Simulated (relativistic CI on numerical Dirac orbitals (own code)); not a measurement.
Radial Dirac CI calculation of Mc.

Command:

```sh
python run_levels.py task.json out
```

Input:

```
atom Mc  Z=115  charge=0  electrons=115
nucleus A=290  rms_radius_fm=6.1036
hamiltonian dirac-coulomb  breit=on  qed=on  c_scale=1
orbitals kli  potential=per-configuration
slater_scale 1
correlation none
mixing on
grid step=0.0125 r_max=323.6
scf mixing=0.7 start=green max_iterations=150 tolerance=2e-08 node_fill=0.05
configurations
  [Rn] 5f14 6d10 7s2 7p3
end
```

Output:

```
SCF 1: [Rn] 5f14 6d10 7s2 7p3
 iter      energy (Ha)   residual   last orbital (Ha)
    1    -50912.433312   2.99e+00     -0.30638
    2    -50941.532475   1.55e+00     -0.14096
    3    -50947.901716   2.93e-01     -0.27037
    4    -50948.213002   6.12e-02     -0.21895
    5    -50948.217529   5.70e-03     -0.21513
    6    -50948.218905   3.35e-04     -0.21399
    7    -50948.218988   5.41e-05     -0.21390
    8    -50948.219000   7.20e-06     -0.21390
    9    -50948.219002   6.52e-07     -0.21391
   10    -50948.219002   2.27e-08     -0.21391
   11    -50948.219002   1.51e-09     -0.21391
orbital energies (Ha): 6s -6.4601  6p1/2 -4.8940  6p3/2 -2.8032  6d3/2 -0.9763  6d5/2 -0.7980  7s -0.7537  7p1/2 -0.4033  7p3/2 -0.2139
configuration averages (Ha): Dirac-Coulomb, Breit, QED
  7p3                         -50948.219002   88.828568   62.662837
levels: no., configuration, term, J, E (cm-1), weight
   1 7p3                    2P*  3/2              0.0  0.44
   2 7p3                    4S*  3/2          37553.9  0.52
   3 7p3                    2D*  5/2          42696.0  1.00
   4 7p3                    2P*  1/2          49877.1  1.00
   5 7p3                    2P*  3/2          94763.6  0.55
lowest total energy -50796.929260 Ha
end: converged
```

Against the reference input this run has: SCF mixing 0.7. The reference run ends at -50796.929260 Ha with Breit and QED terms. The change (SCF mixing 0.7) leaves the energy and the levels as they were.

With so few configurations and no correlation, terms lie too far apart (by 10 to 50 % or more near neutrality), their order can be wrong, and levels of other configurations are missing.
